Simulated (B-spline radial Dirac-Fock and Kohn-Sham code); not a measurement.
**Run log: Bk**

ΔSCF core binding energies without Breit or QED terms, calculated with an atomic code on a B-spline grid.

Input (task.json):

```json
{"items": [{"Z": 97, "q": 0, "cfg": [[1, 0, 2], [2, 0, 2], [2, 1, 6], [3, 0, 2], [3, 1, 6], [3, 2, 10], [4, 0, 2], [4, 1, 6], [4, 2, 10], [4, 3, 14], [5, 0, 2], [5, 1, 6], [5, 2, 10], [5, 3, 9], [6, 0, 2], [6, 1, 6], [7, 0, 2]], "A": 247, "rrms": 5.8153, "do": "settings", "holes": ["K", "L3", "M5"],
  "settings": [{"rel": "dirac", "method": "hf", "nuc": "fermi", "radius_factor": 1.0, "rmax": 45.0, "h": 0.3, "order": 8, "points": 10, "c_factor": 0.8, "maxit": 60, "damp": 0.5, "ndamp": 3, "tol": 1e-08}]}]}
```

Command: `python xray2_run.py task.json out`

Ground-state iterations:

```
iter   energy (Ha)        error
   1   -35260.51461181  1.06e+01
   2   -35277.06282497  6.33e-01
   3   -35280.16451414  2.53e-01
   4   -35280.57149971  1.00e-01
   5   -35280.63138056  3.41e-02
   6   -35280.64039556  6.20e-03
   7   -35280.64104980  3.11e-03
   8   -35280.64137008  2.25e-03
   9   -35280.64151826  1.68e-04
  10   -35280.64152224  3.00e-05
  11   -35280.64152238  1.79e-05
  12   -35280.64152239  1.68e-06
  13   -35280.64152239  1.24e-07
```

The ground state converged in 13 iterations, with total energy -35280.64152 Ha, virial ratio 1.60924 and highest orbital energy -3.86 eV. ΔSCF binding energies: K (1s) 152464.5 eV, L3 (2p3/2) 19537.5 eV, M5 (3d5/2) 4040.1 eV.
